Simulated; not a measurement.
All-electron atom: Rh V in [Ar] 3d10 4s1.5 4p6 4d5 4f0.5 (fractional occupations, a model configuration).

All-electron calculation, Dirac Kohn-Sham, PBE, spin-unpolarised, spherical densities, point nucleus; open shells fill j = l - 1/2 first. Program: a radial shooting solver on a logarithmic mesh with Libxc functionals.

Energy parts (eV):
| part | energy |
|---|---|
| total | -130042.944 |
| kinetic | 135585.191 |
| electron-nucleus | -312459.821 |
| Hartree | 50553.501 |
| exchange-correlation | -3721.816 |

Orbitals (lengths in bohr, moments of r in powers of bohr; r(max) is where P^2 peaks):
1s1/2: occ. 2; eigenvalue (eV) -23087.32; r(max) 0.02117; <r^4> 5.366e-06; <r> 0.03263; <r^2> 0.001438; small-component weight 2.71e-02
2s1/2: occ. 2; eigenvalue (eV) -3398.285; r(max) 0.1199; <r^4> 0.0009676; <r> 0.1416; <r^2> 0.02368; small-component weight 5.62e-03
2p1/2: occ. 2; eigenvalue (eV) -3150.816; r(max) 0.09294; <r^4> 0.0006350; <r> 0.1203; <r^2> 0.01777; small-component weight 5.63e-03
2p3/2: occ. 4; eigenvalue (eV) -3006.192; r(max) 0.09702; <r^4> 0.0007232; <r> 0.1252; <r^2> 0.01911; small-component weight 5.42e-03
3s1/2: occ. 2; eigenvalue (eV) -656.4688; r(max) 0.3515; <r^4> 0.04681; <r> 0.3902; <r^2> 0.1744; small-component weight 1.55e-03
3p1/2: occ. 2; eigenvalue (eV) -559.6425; r(max) 0.3382; <r^4> 0.04709; <r> 0.3828; <r^2> 0.1705; small-component weight 1.50e-03
3p3/2: occ. 4; eigenvalue (eV) -534.7279; r(max) 0.3478; <r^4> 0.05230; <r> 0.3935; <r^2> 0.1800; small-component weight 1.44e-03
3d3/2: occ. 4; eigenvalue (eV) -363.4180; r(max) 0.2896; <r^4> 0.04959; <r> 0.3679; <r^2> 0.1618; small-component weight 1.33e-03
3d5/2: occ. 6; eigenvalue (eV) -358.4998; r(max) 0.2924; <r^4> 0.05127; <r> 0.3713; <r^2> 0.1647; small-component weight 1.31e-03
4s1/2: occ. 1.5; eigenvalue (eV) -139.1790; r(max) 0.8756; <r^4> 1.614; <r> 0.9615; <r^2> 1.044; small-component weight 3.93e-04
4p1/2: occ. 2; eigenvalue (eV) -109.0512; r(max) 0.9171; <r^4> 2.197; <r> 1.026; <r^2> 1.199; small-component weight 3.46e-04
4p3/2: occ. 4; eigenvalue (eV) -104.8622; r(max) 0.9403; <r^4> 2.428; <r> 1.052; <r^2> 1.261; small-component weight 3.32e-04
4d3/2: occ. 4; eigenvalue (eV) -58.2311; r(max) 1.073; <r^4> 6.047; <r> 1.275; <r^2> 1.895; small-component weight 2.27e-04
4d5/2: occ. 1; eigenvalue (eV) -57.6674; r(max) 1.081; <r^4> 6.237; <r> 1.286; <r^2> 1.925; small-component weight 2.24e-04
4f5/2: occ. 0.5; eigenvalue (eV) -19.9165; r(max) 2.295; <r^4> 135.6; <r> 2.718; <r^2> 8.771; small-component weight 4.84e-05
4f7/2: occ. 0; eigenvalue (eV) -19.9074; r(max) 2.298; <r^4> 136.0; <r> 2.721; <r^2> 8.787; small-component weight 4.83e-05

The highest occupied level is 4f5/2 at -19.916 eV. Summed over all electrons, <r^2> = 26.11 bohr^2, which gives a Langevin (diamagnetic) susceptibility term of -20.7 x 10^-6 cm^3/mol.

Cost: the calculation behind this took 0.18 s of wall time on one thread (processor not recorded).
